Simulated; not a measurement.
**CH6Al2BF: where a starting geometry ends**

The starting geometry of this gas-phase singlet was optimised with GFN2-xTB.

```xyz
11

C     0.9204    0.1770   -0.8607
Al   -0.3591    0.6204    0.6291
Al    0.6389    2.1199   -1.3638
B    -0.2853   -0.6452   -1.3021
F     1.8014    3.2647   -1.1167
H    -0.3014   -1.7875   -1.5634
H    -1.3379   -0.0401   -1.3239
H     1.9126   -0.2826   -0.8539
H    -0.8498    2.1504    0.4541
H    -0.7646    0.0367    2.0036
H    -0.4701    2.5359   -2.3358
```

Problem. Predict what it relaxes into with BLYP-D3(BJ)/def2-SVP.

Solution. A new bond forms, giving a structure with H7 bridging B4 and Al2, H9 bridging Al2 and Al3, given below by its coordinates. Distances that change by over a tenth: Al3–H9 (2.35 → 1.92 Å). Contacts that close: Al2–H7 (2.28 → 1.89 Å).

The energy falls by 0.47 eV over 14 steps:

```json
{"step": "1", "E − E(last) (eV)": "0.475"}
{"step": "2", "E − E(last) (eV)": "0.215"}
{"step": "4", "E − E(last) (eV)": "0.060"}
{"step": "5", "E − E(last) (eV)": "0.024"}
{"step": "7", "E − E(last) (eV)": "0.003"}
{"step": "8", "E − E(last) (eV)": "0.001"}
{"step": "10", "E − E(last) (eV)": "0.000"}
{"step": "11", "E − E(last) (eV)": "0.000"}
{"step": "13", "E − E(last) (eV)": "0.000"}
{"step": "14", "E − E(last) (eV)": "0.000"}
```

Final geometry (Å):

```xyz
11

C     0.8583    0.1972   -0.9416
Al   -0.3622    0.5928    0.5757
Al    0.5534    2.1718   -1.3146
B    -0.2716   -0.7178   -1.2298
F     1.7292    3.1692   -0.6191
H    -0.3783   -1.8028   -1.7487
H    -1.3995   -0.3549   -0.6956
H     1.8945   -0.1270   -1.1335
H    -0.8396    2.0864   -0.0017
H    -0.6875    0.2199    2.0723
H    -0.1918    2.7148   -2.5970
```

Frequencies at the end are all real (lowest 95 cm⁻¹). Run with an electronic-structure code, 26 s on 2 threads of Arm Neoverse V2, with other jobs on the host.
